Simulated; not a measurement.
Results of a calculation; reference values are marked as such.
Fractional charge and spin in the 6p shell of einsteinium: the spin-up occupation runs from 2 to 3 and the spin-down occupation from 2 to 3; the fullest corner is Es, [Hg] 5f(up 5.5, down 5.5) 7s2 6p(up 3, down 3). Level of theory: scalar-relativistic Kohn-Sham, PBE, spin-polarised, spherical densities, point nucleus (a radial shooting solver on a logarithmic mesh with Libxc functionals). Energy (eV) above the fullest corner. The planes named below are the two flat planes that join the four corners, with an edge along up + down = one added electron.

| down \ up | 2 | 2.25 | 2.5 | 2.75 | 3 |
|---|---|---|---|---|---|
| 2 | 70.104 | 58.859 | 48.328 | 38.500 | 29.359 |
| 2.25 | 58.859 | 48.375 | 38.591 | 29.494 | 21.067 |
| 2.5 | 48.328 | 38.591 | 29.539 | 21.156 | 13.425 |
| 2.75 | 38.500 | 29.494 | 21.156 | 13.468 | 6.410 |
| 3 | 29.359 | 21.067 | 13.425 | 6.410 | 0.000 |

Corners above the fullest one (they belong to Es+ and the next ion): (up 3, down 2) 29.359 eV, (up 2, down 3) 29.359 eV, (up 2, down 2) 70.104 eV. With half an added electron in each spin the energy lies 0.181 eV from the planes, and with half an added electron in spin up alone -1.403 eV. The planes are only a guide here: the flat-plane condition holds for ground states with one frontier orbital, while this shell lies below other occupied shells, so the corners above the fullest one are inner-hole states and not the ground states of those ions.

Cost: 15 timed runs behind this took 0.39 to 0.4 s of wall time each (median 0.4 s), on one thread (processor not recorded).
